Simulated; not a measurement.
Species: Fm35+. Configuration: [Kr] 4d10 4f14 5s2 5p3.

All-electron calculation, scalar-relativistic Kohn-Sham, LDA (Slater exchange, VWN5 correlation), spin-polarised, spherical densities, finite nucleus; open shells are filled with parallel spins first (spin-orbit coupling, left out, can overturn this in heavy ions); Fermi nuclear charge, rms radius 5.89 fm (estimated from 0.836 A^(1/3) + 0.57 fm). Program: a radial shooting solver on a logarithmic mesh with Libxc functionals.

Energy parts (hartree):
part                       energy
total                 -34099.1169
kinetic                41767.3385
electron-nucleus      -85064.3365
Hartree                 9685.5860
exchange-correlation    -487.7050

Orbitals (lengths in bohr, moments of r in powers of bohr):
\begin{tabular}{lrrr}
orbital & occ. & eigenvalue (hartree) & <1/r> \\ \hline
1s up & 1 & -5277.146 & 143.6 \\
1s down & 1 & -5277.095 & 143.6 \\
2s up & 1 & -1053.333 & 33.93 \\
2s down & 1 & -1053.303 & 33.93 \\
2p up & 3 & -855.3518 & 26.91 \\
2p down & 3 & -855.3119 & 26.91 \\
3s up & 1 & -302.8005 & 12.41 \\
3s down & 1 & -302.7678 & 12.41 \\
3p up & 3 & -248.8075 & 10.47 \\
3p down & 3 & -248.7727 & 10.47 \\
3d up & 5 & -207.9272 & 9.614 \\
3d down & 5 & -207.8940 & 9.614 \\
4s up & 1 & -109.1761 & 5.490 \\
4s down & 1 & -109.1242 & 5.490 \\
4p up & 3 & -91.38128 & 4.728 \\
4p down & 3 & -91.32254 & 4.730 \\
4d up & 5 & -75.68254 & 4.286 \\
4d down & 5 & -75.61692 & 4.289 \\
4f up & 7 & -59.97832 & 3.970 \\
4f down & 7 & -59.91335 & 3.975 \\
5s up & 1 & -52.33042 & 2.745 \\
5s down & 1 & -52.05955 & 2.754 \\
5p up & 3 & -45.73295 & 2.433 \\
5p down & 0 & -45.43723 & 2.437 \\
5d up & 0 & -39.36996 & 2.210 \\
5d down & 0 & -39.07296 & 2.211 \\
6s up & 0 & -30.93652 & 1.663 \\
6s down & 0 & -30.75959 & 1.652 \\
\end{tabular}

The highest occupied level is 5p up at -1244.5 eV. The density falls to 0.001 e/bohr^3 at r = 1.28 bohr. Spin moment in Bohr magnetons: 3. For comparison, the ionisation energy in NIST's Atomic Spectra Database is 1230 eV (theoretical). In exact Kohn-Sham theory the highest level is minus the ionisation energy, but local and semilocal functionals leave it too shallow, through self-interaction and a potential that decays too fast; potentials with the right tail come closer.

The run behind this took 0.24 s (wall time) on one thread (processor not recorded).
